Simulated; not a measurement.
Neutral tennessine, configuration [Rn] 5f14 6d10 7s1 7p6 (a chosen configuration; the ground configuration is not known). Method: scalar-relativistic Kohn-Sham, PBE, spin-unpolarised, spherical densities, point nucleus; computed with a radial shooting solver on a logarithmic mesh with Libxc functionals.

Normalised radial functions P(r) = r R(r), r in bohr:

r,6d
0.000689,0.0000
0.0009489,0.0000
0.001296,0.0001
0.001785,0.0002
0.002439,0.0004
0.003359,0.0010
0.004588,0.0022
0.006319,0.0048
0.008633,0.0102
0.01189,0.0217
0.01624,0.0434
0.02237,0.0833
0.03056,0.1445
0.04208,0.2229
0.05749,0.2775
0.07917,0.2337
0.1082,0.0284
0.1489,-0.2700
0.2035,-0.3589
0.2802,-0.0064
0.3828,0.4699
0.5272,0.4092
0.7202,-0.2790
0.9918,-0.9219
1.355,-0.9630
1.866,-0.5859
2.549,-0.2313
3.511,-0.0546
4.796,-0.0074
6.605,-0.0004
9.023,0.0000

6d: eigenvalue -33.035 eV, 3 radial nodes at r = 0.112, 0.281, 0.645 bohr, <r> = 1.34 bohr, 90 % of the charge inside 1.95 bohr.

The run behind this took 0.23 s on one thread (processor not recorded).
